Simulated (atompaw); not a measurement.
# Pseudopotential generation for copper: PAW (atompaw), PBEsol, scalar-relativistic.

Cu, PAW, made with atompaw 4.2.0.5 (PBEsol, scalar-relativistic). Core [Ar], reference 3d10 4s1 4p0. Waves: 4s (bound): rc 3.00 bohr; 4s channel at 0.1 Ry: rc 1.75 bohr; 4p (bound, empty): rc 3.00 bohr; 4p channel at 2.5 Ry: rc 3.00 bohr; 3d (bound): rc 0.90 bohr; 3d channel at 0.3 Ry: rc 0.90 bohr. Local part: ultrasoft scheme with l = 3 at -0.5 Ry, radius 2.70 bohr. Core correction: smooth core density matched at 1.66 bohr. Augmentation charge: sinc compensation charge, radius 2.75 bohr; PAW radius 3.00 bohr; waves and projectors: custom rrkj vanderbiltortho.

All-electron outer shells of the reference configuration (PBEsol, scalar-relativistic, ld1.x):

```tsv
shell	level (eV)	outermost node (bohr)	outermost maximum (bohr)
3s	-114.40	0.29	0.61
3p	-72.00	0.26	0.62
3d	-5.06	–	0.60
4s	-4.61	0.89	2.27
4p	-0.64	0.98	3.56
```

**Question.** Estimate the cutoffs (Ry, on a coarse ladder) from which the occupation-weighted sum of valence levels, in a spherical-Bessel basis at the reference potential, stays within 10 and 1 mRy of its value at 400 Ry.

**Answer.** 180 Ry and 300 Ry.

**Question.** What does a ghost test show?

**Answer.** No extra level below or beside the all-electron valence levels (s, p, d, f tested). The logarithmic derivative shows an extra or strongly shifted pseudo pole above the reference energy (s near 1.10 Ry).

**Question.** Is the overlap operator S = 1 + Σ q|β⟩⟨β| positive definite (Bessel basis up to 400 Ry)?

**Answer.** Yes: its lowest eigenvalue is 0.06 (s channel).

**Question.** Which valence shell sets the plane-wave cutoff?

**Answer.** 3d: its level needs 180 Ry to come within 1 mRy, against 6 Ry for 4s.

Cost: the atompaw run behind this took 6.7 s on one thread (processor not recorded).
